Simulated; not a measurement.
The same molecule with X = O, S, Te. PBE0-D4/def2-TZVP geometries, multiplicity 1. Each molecule was computed in one conformer, which needn't be the lowest.

Elements past krypton have def2 core potentials.  Spin–orbit coupling is left out; it splits and shifts lone-pair levels of the heavy atoms by tenths of an eV.

| X | molecule | mean X–C bond length / Å | LUMO energy (ωB97M-V/def2-TZVPP) / eV | LUMO energy (PBE/def2-TZVPP) / eV | size of the dipole moment (ωB97M-V/def2-TZVPP) / D |
| --- | --- | --- | --- | --- | --- |
| S | `C=C(F)SC` | 1.773 | 1.85 | -1.18 | 1.18 |
| Te | `C=C(F)[Te]C` | 2.118 | 0.99 | -1.67 | 1.10 |

Q: Give the row for X = O, `C=C(F)OC`. (Best estimate.)

A: The calculation gave: 
```
X    molecule  mean X–C bond length / Å  LUMO energy (ωB97M-V/def2-TZVPP) / eV  LUMO energy (PBE/def2-TZVPP) / eV  size of the dipole moment (ωB97M-V/def2-TZVPP) / D
O  `C=C(F)OC`                     1.376                                   2.78                              -0.24                                                1.45
```

From O to Te the mean X–C bond length rises at each step, by 0.742 Å in all; the LUMO energy (ωB97M-V/def2-TZVPP) falls at each step, by 1.79 eV in all; the LUMO energy (PBE/def2-TZVPP) falls at each step, by 1.43 eV in all. Bonds lengthen as the atom grows down the group. Dipoles are sizes alone, and their direction can turn along the series.

Positive LUMOs are unbound, so they and the gaps depend on the basis.

Wall times of runs on species here (10 atoms): PBE0-D4/def2-TZVPP single point (3 runs), 1.9 to 3.4 s each; B97M-V/def2-TZVPP single point (2 runs), 4.7 to 7 s each; PBE0-D4/def2-TZVP relaxation (3 runs), 43 to 55 s each; PBE0-D4/def2-TZVP vibrational analysis (2 runs), 88 to 99 s each. They ran on 4 threads of various Arm Neoverse and Intel Xeon processors. The hosts were shared, so the times are rough. The program was a development build.
